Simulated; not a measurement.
## Worked example: the enthalpy of C3H7Br + C4H10S → C3H8S + C4H9Br

Species: C3H7Br (2-bromopropane) `CC(C)Br`, singlet; C4H10S (1-butanethiol) `CCCCS`, singlet; C3H8S (2-propanethiol) `CC(C)S`, singlet; C4H9Br `CCCCBr`, singlet. The partners trade Br for SH; both sit on C, so the bond types are kept.

Shapes, held fixed at every level: PBE0-D4/def2-TZVP. Flexible molecules stand in one conformer, not always the lowest. Programs: an electronic-structure code. The zero-point and thermal terms to 298 K, harmonic and unscaled (PBE0-D4/def2-TZVP), stand in the table.

At CCSD/def2-SVP; 1 Eh = 2625.50 kJ/mol:

| species | energy (Eh) | H(298 K) − E (kJ/mol) | tabulated ΔfH (kJ/mol) |
| --- | --- | --- | --- |
| C3H7Br | -2690.415398 | 264.0 | -99.4 |
| C4H10S | -555.375450 | 368.2 | -88.0 |
| C3H8S | -516.215641 | 288.5 | -76.2 |
| C4H9Br | -2729.574454 | 343.5 | -107.1 |

Problem. Work out the reaction enthalpy at 298 K from the calculation and from the table of heats.

Solution. 
1. Electronic: (-516.215641) + (-2729.574454) − [(-2690.415398) + (-555.375450)] = 0.000753 Eh = +2.0 kJ/mol.
2. Zero-point and thermal: (288.5) + (343.5) − [(264.0) + (368.2)] = -0.2 kJ/mol.
3. Computed ΔH = +1.8 kJ/mol.
4. From the heats of formation (CRC Handbook of Chemistry and Physics): (-76.2) + (-107.1) − [(-99.4) + (-88.0)] = +4.1 kJ/mol.
5. Computed less tabulated: -2.3 kJ/mol. Tabulated heats carry uncertainties of their own.

Relativity is left out for Br unless named. Correlated rows may include outer-core shells of Br, which these sets cover unevenly.

Run times: 8 timed runs behind this (inputs of 11 to 15 atoms) needed 2.4 s to 4.7 min of wall time each (median 52 s), on 2 to 4 threads of AMD EPYC 7R13 or Arm Neoverse V1 (where recorded), plus one NVIDIA H100 GPU for 2 of the runs. Launch command of the longest: `dft run in.yaml --threads 4 --pin off --events-out ev --progress --plain --max-ram 10444MiB`. Some hosts and some GPUs were shared, and the program was a development build.
